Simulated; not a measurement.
Born–Oppenheimer molecular dynamics of C$_{2}$H$_{7}$ClGaN (12 atoms, charge 0, multiplicity 1). It starts at the highest image of a converged band. Of that band: The profile has 2 maxima (images 2, 4) with wells between them (image 3): this band takes more than one step, which may be the mechanism or a detour left from its start path. Neighbouring images differ by up to 2.7 eV, so the band resolves the path poorly. A vibrational analysis at the climbing image gives one clearly imaginary mode, 1493i cm⁻¹: a first-order saddle point.

Theory: RKS PBE0-D4/def2-SVP.

* ensemble: NVE (velocity Verlet)
* time step: 0.5 fs
* steps asked: 200
* starting velocities drawn for: 100 K
* seed: 2833

First frame:

```xyz
12
Properties=species:S:1:pos:R:3
Ga -0.959 0.281 1.106
N 0.731 -0.323 0.158
C 0.588 -1.305 -0.901
C -0.574 1.926 0.246
H 0.407 0.854 -0.220
Cl -2.169 -1.372 1.759
H 1.598 -0.453 0.678
H -0.261 -1.021 -1.547
H 1.482 -1.349 -1.545
H 0.382 -2.321 -0.523
H -1.387 2.596 -0.065
H 0.162 2.486 0.855
```

Task: How far do the bonds stretch over the last three quarters of this one trajectory? (Pairs bonded in most of those frames.)

Result: 
| bond | mean (Å) | spread (Å) | shortest | longest |
| --- | --- | --- | --- | --- |
| Ga1–N2 | 1.837 | 0.070 | 1.72 | 1.96 |
| Ga1–C4 | 2.019 | 0.087 | 1.88 | 2.15 |
| Ga1–Cl6 | 2.213 | 0.032 | 2.16 | 2.26 |
| N2–C3 | 1.459 | 0.020 | 1.43 | 1.51 |
| N2–H7 | 1.019 | 0.007 | 1.01 | 1.03 |
| C3–H8 | 1.108 | 0.013 | 1.08 | 1.13 |
| C3–H9 | 1.106 | 0.017 | 1.08 | 1.14 |
| C3–H10 | 1.110 | 0.022 | 1.08 | 1.14 |
| C4–H5 | 1.147 | 0.123 | 0.95 | 1.32 |
| C4–H11 | 1.106 | 0.023 | 1.05 | 1.15 |
| C4–H12 | 1.106 | 0.026 | 1.05 | 1.16 |

Mean temperature of the second half: 1174 K. The conserved energy stayed within 0.69 meV per atom of its start (net change 0.11 meV per atom), so the integration is sound. The kinetic energy rose, since the run started high on the potential surface and went downhill. A run of 0.1 ps of so small a system gives no equilibrium averages. The orbitals stay closed-shell, which can raise the energy where a bond breaks towards radicals; this wasn't checked here.

Time of the run: 14 min on 4 threads of Arm Neoverse N1, on a shared host, peak memory 0.36 GiB.
